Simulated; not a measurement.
Geometry optimisation of trans-Ni(CN)2(AsMe3)2 (C₈H₁₈As₂N₂Ni).

```yaml
crystal:
  periodic: [false, false, false]
  atoms:
    - {symbol: Ni, position_ang: [-0.002730, -0.001070, -0.007050]}
    - {symbol: C, position_ang: [1.821560, -0.109020, -0.035590]}
    - {symbol: N, position_ang: [2.971040, -0.207620, -0.039130]}
    - {symbol: As, position_ang: [0.038890, 2.273830, -0.015730]}
    - {symbol: C, position_ang: [-1.013360, 3.141110, -1.408790]}
    - {symbol: C, position_ang: [-0.712680, 3.101200, 1.580740]}
    - {symbol: C, position_ang: [1.731640, 3.230470, -0.173610]}
    - {symbol: H, position_ang: [-0.949920, 4.226510, -1.302600]}
    - {symbol: H, position_ang: [-2.053030, 2.822650, -1.324180]}
    - {symbol: H, position_ang: [-0.639930, 2.854720, -2.393400]}
    - {symbol: H, position_ang: [-1.746060, 2.774400, 1.704160]}
    - {symbol: H, position_ang: [-0.143040, 2.799410, 2.461570]}
    - {symbol: H, position_ang: [-0.680090, 4.189040, 1.487360]}
    - {symbol: H, position_ang: [2.391410, 2.945690, 0.646890]}
    - {symbol: H, position_ang: [2.221730, 2.958090, -1.109270]}
    - {symbol: H, position_ang: [1.562460, 4.309400, -0.150840]}
    - {symbol: C, position_ang: [-1.827180, 0.110480, 0.039610]}
    - {symbol: N, position_ang: [-2.974870, 0.219120, 0.078900]}
    - {symbol: As, position_ang: [-0.041140, -2.274910, -0.003140]}
    - {symbol: C, position_ang: [0.891550, -3.118580, 1.486360]}
    - {symbol: C, position_ang: [-1.739060, -3.235820, 0.023960]}
    - {symbol: C, position_ang: [0.844310, -3.122010, -1.518940]}
    - {symbol: H, position_ang: [0.845560, -4.205500, 1.387050]}
    - {symbol: H, position_ang: [0.431740, -2.824270, 2.431300]}
    - {symbol: H, position_ang: [1.932480, -2.792630, 1.487870]}
    - {symbol: H, position_ang: [-2.306950, -2.951750, 0.910940]}
    - {symbol: H, position_ang: [-2.328260, -2.964620, -0.853110]}
    - {symbol: H, position_ang: [-1.566940, -4.314000, 0.029610]}
    - {symbol: H, position_ang: [0.355920, -2.827800, -2.449680]}
    - {symbol: H, position_ang: [1.885220, -2.797780, -1.553460]}
    - {symbol: H, position_ang: [0.799710, -4.208740, -1.417790]}
basis:
  gaussian: {orbitals: def2-SVP}
hamiltonian: {xc: pbe, dispersion: d4}
scf: {lower_state_search: "off"}
output: {orbitals: {seedname: orbitals}}
relax: {f_tol: 0.03, max_steps: 70}
```

```sh
$ dft run in.yaml --threads 4 --pin off --events-out ev --progress --plain --max-ram 9574MiB
```

It prints (some lines left out):

```
Functional definition: PBE
mean field -174229.06086890 eV, -6402.7998902328 hartree, gradient 4.5e-6 eV, S^2 0.000000; 0 other end points of the search recorded, 0 dependent functions left out
relax step   1: F+E_penalty+E_count = -174230.18488148 eV  Δ(F+E_penalty+E_count) = +0.000e0 eV  max|allowed force component| = 3.437e0 eV/Å  Δτ_max = 0.0000 Å  (24 SCF iters, accepted)
mean field -174229.26843933 eV, -6402.8075183055 hartree, gradient 2.3e-6 eV, S^2 0.000000; 0 other end points of the search recorded, 0 dependent functions left out
relax step   2: F+E_penalty+E_count = -174230.39804540 eV  Δ(F+E_penalty+E_count) = -2.132e-1 eV  max|allowed force component| = 1.928e-1 eV/Å  Δτ_max = 0.1290 Å  (22 SCF iters, accepted)
mean field -174229.27642293 eV, -6402.8078116973 hartree, gradient 1.0e-6 eV, S^2 0.000000; 0 other end points of the search recorded, 0 dependent functions left out
relax step   3: F+E_penalty+E_count = -174230.40642669 eV  Δ(F+E_penalty+E_count) = -8.381e-3 eV  max|allowed force component| = 2.613e-1 eV/Å  Δτ_max = 0.0326 Å  (24 SCF iters, accepted)
mean field -174229.27854288 eV, -6402.8078896044 hartree, gradient 1.0e-6 eV, S^2 0.000000; 0 other end points of the search recorded, 0 dependent functions left out
relax step   4: F+E_penalty+E_count = -174230.40887260 eV  Δ(F+E_penalty+E_count) = -2.446e-3 eV  max|allowed force component| = 7.074e-2 eV/Å  Δτ_max = 0.0084 Å  (25 SCF iters, accepted)
mean field -174229.27867240 eV, -6402.8078943641 hartree, gradient 1.8e-6 eV, S^2 0.000000; 0 other end points of the search recorded, 0 dependent functions left out
relax step   5: F+E_penalty+E_count = -174230.40901577 eV  Δ(F+E_penalty+E_count) = -1.432e-4 eV  max|allowed force component| = 1.281e-2 eV/Å  Δτ_max = 0.0056 Å  (16 SCF iters, accepted)
Total energy: -174230.40908353 eV, -6402.8494362069 hartree
Atom 0 at    -0.002614    -0.000392    -0.011357 Å, force    -0.001467    -0.001871    -0.004836 eV/Å
Atom 1 at     1.835573    -0.125693    -0.051886 Å, force     0.012407     0.012811     0.002070 eV/Å
Atom 2 at     3.012548    -0.241656    -0.065295 Å, force    -0.002708    -0.008364    -0.003074 eV/Å
Atom 3 at     0.040239     2.262185    -0.014623 Å, force     0.004185     0.001547     0.000285 eV/Å
Atom 4 at    -1.031937     3.075619    -1.429442 Å, force     0.000825    -0.000048     0.000105 eV/Å
Atom 5 at    -0.736629     3.035436     1.601747 Å, force    -0.003496     0.000897    -0.001691 eV/Å
Atom 6 at     1.770521     3.151802    -0.172061 Å, force    -0.008059     0.002601     0.005343 eV/Å
Atom 7 at    -1.037094     4.178064    -1.325120 Å, force    -0.000341    -0.000945    -0.001656 eV/Å
Atom 8 at    -2.057256     2.668550    -1.342240 Å, force     0.002129     0.000757     0.000517 eV/Å
Atom 9 at    -0.610269     2.793690    -2.412919 Å, force     0.000415     0.000884     0.001030 eV/Å
Atom 10 at    -1.764131     2.636377     1.699694 Å, force     0.001968    -0.000621    -0.000761 eV/Å
Atom 11 at    -0.137833     2.723919     2.478521 Å, force    -0.000562     0.000160    -0.000949 eV/Å
Atom 12 at    -0.754088     4.140525     1.531706 Å, force     0.000263    -0.001329     0.001526 eV/Å
Atom 13 at     2.424135     2.795860     0.646098 Å, force     0.000380    -0.001356    -0.002612 eV/Å
Atom 14 at     2.234535     2.850972    -1.130076 Å, force     0.000774    -0.000457     0.000920 eV/Å
Atom 15 at     1.650779     4.251761    -0.128418 Å, force     0.001642    -0.001887    -0.000808 eV/Å
Atom 16 at    -1.840353     0.125392     0.048319 Å, force    -0.009867    -0.005464     0.006056 eV/Å
Atom 17 at    -3.015976     0.246218     0.094886 Å, force     0.001828     0.003648    -0.001582 eV/Å
Atom 18 at    -0.042627    -2.262708    -0.002713 Å, force    -0.003983    -0.002637    -0.001948 eV/Å
Atom 19 at     0.912747    -3.049779     1.507608 Å, force     0.000601     0.001444    -0.000556 eV/Å
Atom 20 at    -1.778177    -3.155520     0.025979 Å, force     0.009032    -0.002170     0.001376 eV/Å
Atom 21 at     0.865641    -3.058517    -1.537441 Å, force     0.001345    -0.002521     0.002101 eV/Å
Atom 22 at     0.927967    -4.153793     1.422327 Å, force     0.000256     0.001188     0.001581 eV/Å
Atom 23 at     0.413173    -2.752716     2.449199 Å, force     0.000191    -0.000448    -0.001001 eV/Å
Atom 24 at     1.941968    -2.643340     1.495806 Å, force    -0.001909    -0.000317    -0.000689 eV/Å
Atom 25 at    -2.331339    -2.819889     0.923052 Å, force    -0.000764     0.001340    -0.001811 eV/Å
Atom 26 at    -2.352425    -2.835969    -0.863724 Å, force    -0.000833     0.000698     0.001600 eV/Å
Atom 27 at    -1.652700    -4.255678     0.033685 Å, force    -0.001716     0.001791    -0.000287 eV/Å
Atom 28 at     0.339211    -2.763922    -2.465074 Å, force     0.000002    -0.000527     0.000963 eV/Å
Atom 29 at     1.895689    -2.654557    -1.557944 Å, force    -0.002274     0.000152     0.000453 eV/Å
Atom 30 at     0.880703    -4.162239    -1.448285 Å, force    -0.000262     0.001044    -0.001665 eV/Å
Dipole moment:     0.001449    -0.002332    -0.008336 e Å
Checks for a lower state left out: stability, starts, cluster_reference, orbital_swaps, neighbouring_geometries, increment
```

Run time 44 s (4 threads of Arm Neoverse V1 on a shared host), peak host memory 0.88 GiB.

The restricted singlet is unstable towards broken spin symmetry in Hartree–Fock (as tested in another run); at PBE-D4/def2-SVP this wasn't settled.
